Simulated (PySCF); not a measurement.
Two-dimensional NMR puzzle

Compound of formula C₇H₁₆BOP. Correlations simulated from computed shifts and the bond graph:

HSQC (one-bond C–H):
| δH | δC |
| --- | --- |
| 5.73 | 77.5 |
| 3.84 | 60.5 |
| 1.08 | 28.0 |

HMBC (two and three bonds, from the bond graph; two-bond peaks within aromatic rings are usually weak or absent):
| δH | δC |
| --- | --- |
| 5.73 | 147.0, 37.0 |
| 3.84 | 147.0 |
| 1.13 | 147.0, 77.5, 37.0 |
| 1.08 | 37.0, 28.0 |

Carbons without hydrogens: δ 147.0, 37.0.

[PySCF: PBE0-D3(BJ)/def2-SVP structure; shieldings: GIAO KT3/pcSseg-1; relativity neglected; no solvent; fast rotation and ring inversion assumed for equivalent nuclei; one computed conformer]

References, each an isolated molecule treated in the same way: ¹H (σref 31.32) and ¹³C (σref 182.31) vs TMS.

Exchangeable hydrogens are left out of these lists.

Problem. Work out the connectivity.

Solution. `InChI=1S/C7H16BOP/c1-7(2,3)10(8)5-6(10)9-4/h5H,1-4,8H3/t10-/m1/s1`.

Numbering as in the mapped SMILES `[BH3-:1][P@+:2]1([C:3]([CH3:4])([CH3:5])[CH3:6])[CH:7]=[C:8]1[O:9][CH3:10]` (H(Xn): hydrogen on atom n).

δC 147.0 is C8, an alkene carbon bearing oxygen. δC 77.5 is C7, a β carbon of an enol-ether or enamine type C=C (δH 5.73). δC 60.5 is C10, a methyl carbon bonded to O (δH 3.84). δC 37.0 is C3, a fully substituted sp3 carbon bonded to P. δC 28.0 is C4/C5/C6, a methyl carbon (δH 1.08). HMBC from δH 5.73 reaches the proton-free carbons C8, C3. HMBC from δH 3.84 reaches the proton-free carbon C8. HMBC from δH 1.13 reaches the proton-free carbons C8, C3. HMBC from δH 1.08 reaches the proton-free carbon C3.

The data come from this structure; uniqueness wasn't tested. Such data don't tell enantiomers apart.

Hydrogens on boron are broadened and split by ¹¹B (spin 3/2, 80 %) and 10B (spin 3). Shifts are as computed, not scaled to solution data. Of 1328 compounds with measured shifts, 309 miss one by over three times the rms of a fit or turn the order of signals round; such compounds aren't used in these exercises. Signals without a measured value on file couldn't be tested in this way.

The KT3/pcSseg-1 NMR shielding run behind this (26 atoms in its input) took 2.4 min (wall time) on one thread of Arm Neoverse N1, with a peak memory of 0.96 GiB. The host was shared with other jobs.
